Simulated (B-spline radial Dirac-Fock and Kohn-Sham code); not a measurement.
## Subshell cross sections of Am³⁺, photon energy 60 eV

System: Am³⁺, configuration 1s2 2s2 2p6 3s2 3p6 3d10 4s2 4p6 4d10 4f14 5s2 5p6 5d10 5f6 6s2 6p6.

Model: the independent-particle Dirac-Slater model, thresholds from Dirac-Fock. Program: a radial atomic solver. The asymmetry parameter β is from the dipole term alone. Kinetic energies are from the vacuum level. Open shells are spread statistically over j, without multiplet splitting.

The last column is dσ/dΩ = σ/(4π) · [1 − (β/2) P₂(cos θ)] at θ = 0° from the beam of unpolarised light.

```
subshell  electrons  binding (eV)  kinetic (eV)  σ (kb)     β  dσ/dΩ (kb/sr)
   5f5/2       2.57         34.49         25.51    6240  0.43            389
   5f7/2       3.43         33.28         26.72    8540  0.41            542
   6p3/2          4         50.69          9.31    1340  1.69           16.4
```

Branching ratios of the spin-orbit partners (statistical value in brackets): 5f 1.37 (1.33).

At such low photon energies correlation between channels can change these cross sections by tens of per cent.

Values without a named source are computed, but for edge energies of neutral atoms, which are taken from tables.
